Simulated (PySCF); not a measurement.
**Radial density of Po⁸³⁺ (polonium, charge +83)**

TPSSh, 1s1, 2S determinant. Calculation: PySCF 2.14, in an even-tempered Gaussian basis (15 s from 280 bohr⁻², ratio 2.2; 7 p from 420 bohr⁻², ratio 2.4; 4 d from 1300 bohr⁻², ratio 2.4; 3 f from 1900 bohr⁻², ratio 2.4; 3 g from 2800 bohr⁻², ratio 2.4); no relativity, point nucleus.

```tsv
r (bohr)	4πr²ρ (e/bohr)	4πr²(ρα − ρβ)
0.000307	0.2123	0.2123
0.000516	0.5798	0.5798
0.000869	1.546	1.5461
0.00146	3.960	3.9601
0.00246	9.476	9.4764
0.00413	20.23	20.2302
0.00695	35.64	35.6402
0.0117	45.46	45.4552
0.0197	33.67	33.6719
0.0331	10.00	10.0033
0.0557	0.6404	0.6404
0.0936	0.002962	0.0030
```

A non-relativistic calculation at this Z misses sizeable relativistic shifts. For one electron the Hartree and exchange-correlation energies should cancel; what remains is the self-interaction error.
